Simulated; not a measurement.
The numbers below are computed, except where a source is named.
Es70+, configuration [Ar] 3d10 4s1. Code: a radial shooting solver on a logarithmic mesh with Libxc functionals. Model: Dirac Kohn-Sham, PBE, spin-unpolarised, spherical densities, point nucleus.

Unscreened Slater integrals over Kohn-Sham orbitals (eV). Large and small components are both included.

integral,value
"F0(4s1/2,4s1/2)",96.126
"F0(4s1/2,3d5/2)",119.09
"G2(4s1/2,3d5/2)",12.184
"F0(4s1/2,3d3/2)",120.18
"G2(4s1/2,3d3/2)",11.875
"F0(4s1/2,3p3/2)",116.66
"G1(4s1/2,3p3/2)",12.835
"F0(3d5/2,3d5/2)",198.31
"F2(3d5/2,3d5/2)",102.30
"F4(3d5/2,3d5/2)",66.123
"F0(3d5/2,3d3/2)",202.56
"F2(3d5/2,3d3/2)",103.51
"G2(3d5/2,3d3/2)",99.777
"G4(3d5/2,3d3/2)",64.435
"F0(3d5/2,3p3/2)",184.30
"F2(3d5/2,3p3/2)",87.756
"G1(3d5/2,3p3/2)",91.842
"G3(3d5/2,3p3/2)",61.763
"F0(3d3/2,3d3/2)",207.24
"F2(3d3/2,3d3/2)",105.21
"F0(3d3/2,3p3/2)",187.69
"F2(3d3/2,3p3/2)",87.192
"G1(3d3/2,3p3/2)",88.536
"G3(3d3/2,3p3/2)",59.500
"F0(3p3/2,3p3/2)",176.41
"F2(3p3/2,3p3/2)",87.017

The calculation behind this took 0.09 s of wall time on one thread (processor not recorded).
